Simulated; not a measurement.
The structure below was handed to an optimiser as a first guess. BH3(HNMe2) (intended: bonds 3 B–H, 1 B–N, 6 C–H, 2 C–N, 1 H–N), positions of C5 and N6 exchanged.

```xyz
14

B      1.2602     0.2839     0.8123
H      1.8531    -0.7214     1.0656
H      1.7670     0.9124    -0.0650
H      1.0401     0.9376     1.7855
C     -0.2151    -0.1905     0.2582
N     -0.1110    -1.1409    -0.8398
C     -1.0403     0.9531    -0.1069
H     -1.0961    -1.4688    -1.1859
H      0.4177    -0.6649    -1.6636
H      0.4664    -2.0049    -0.5188
H     -0.6290    -0.6558     1.0619
H     -2.0425     0.6462    -0.4211
H     -0.5549     1.4845    -0.9236
H     -1.1157     1.6294     0.7411
```
Charge 0, spin multiplicity 1.

### Question
What does the optimisation end at, by PBE0/def2-TZVP, restricted?

### Answer
After 8 energy evaluations the energy has fallen by 16.3 kcal/mol and it keeps the bonding that the shown geometry already has, which is not the intended one. The end point (C1): minimum.

Final geometry:
```xyz
14

B      1.2608     0.2098     0.7770
H      1.8317    -0.8542     1.0343
H      1.7665     0.7102    -0.2375
H      1.3109     0.9768     1.7159
C     -0.2674    -0.1528     0.3637
N     -0.0614    -1.1061    -0.8025
C     -1.1361     0.9864    -0.1155
H     -0.9036    -1.4667    -1.2519
H      0.5135    -0.5920    -1.4752
H      0.5274    -1.8661    -0.4593
H     -0.7946    -0.7478     1.1171
H     -2.1151     0.6728    -0.5026
H     -0.6197     1.5679    -0.8860
H     -1.3132     1.6617     0.7222
```

Another start of this set ends 22.7 kcal/mol lower at this level (the intended structure, bonds 3 B–H, 1 B–N, 6 C–H, 2 C–N, 1 H–N; Cs). Bonds are judged by distance (1.2 times the sum of covalent radii, 1.32 for bridging hydrogen, 1.5 where pieces are held stiffly; atoms across a flat four-ring of two O, N, S or halogen bridges, and doubly bridged s-block atoms, are not joined).
